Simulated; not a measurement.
Compare A (`C[As](C)[SiH3]`) with its isomer B (`C[AsH]C[SiH3]`).

Computed with an electronic-structure code on PBE0-D4/def2-TZVP structures; ΔE is electronic, products minus reactants. CCSD(T)/CBS adds triple-zeta CCSD(T) − MP2 to the extrapolated MP2 energy (def2 sets, frozen cores). Functionals use def2-TZVPP. B3LYP here is the variant with VWN-RPA as its local correlation; programs differ in this. For As outer-core shells are correlated without core-valence functions, which leaves a few kJ/mol of doubt a bond. Scalar relativity is left out up to krypton. One conformer a species, not always the lowest.

Question: Which is lower in electronic energy at CCSD(T)/CBS, and by how much? (An estimate is asked.)

Answer: the program gave: A, by 6.4 kcal/mol.

Question: Give E(B) − E(A) in kcal/mol with BLYP-D4, CCSD/def2-TZVPP, B3LYP-D4, PBE0-D4, PBE-D4, LDA (SPW92), ωB97M-V. (An estimate is asked.)

Answer: the program gave: BLYP-D4 7.5, CCSD/def2-TZVPP 5.8, B3LYP-D4 7.1, PBE0-D4 7.8, PBE-D4 8.3, LDA (SPW92) 7.1, ωB97M-V 6.1. None reverses the order clearly.

Question: Does the order hold for the free energy at 298.15 K (harmonic terms from PBE0-D4)? (An estimate is asked.)

Answer: Computed: Yes: G(B) − G(A) = +4.9 kcal/mol, for one conformer each. Modes under 60 cm⁻¹, often nearly free rotors, make the harmonic entropy too high.

Largest T1 diagnostic: 0.011.

In def2-TZVPP, CCSD(T) changes the Hartree–Fock value by +1.1 kcal/mol (the triples alone add +0.3 kcal/mol) and MP2 changes it by +1.3 kcal/mol. From BLYP to BHLYP (50 % exact exchange), in def2-TZVPP and without D4, E(B) − E(A) moves by −1.0 kcal/mol.

Wall times of runs on species here (13 atoms): BLYP-D4/def2-TZVPP single point (2 runs), 2.3 to 3.6 s each; PBE0-D4/def2-TZVPP single point (2 runs), 4.2 to 6 s each; B3LYP-D4/def2-TZVPP single point (2 runs), 6.5 to 9.1 s each; wB97M-V/def2-TZVPP single point (2 runs), 12 to 15 s each; PBE0-D4/def2-TZVP relaxation (2 runs), 24 to 64 s each; CCSD(T)/def2-TZVPP single point (2 runs), 3.5 to 4.1 min each. They ran on 4 threads of virtual AMD Turin (where recorded). Some hosts were shared, and the program was a development build.
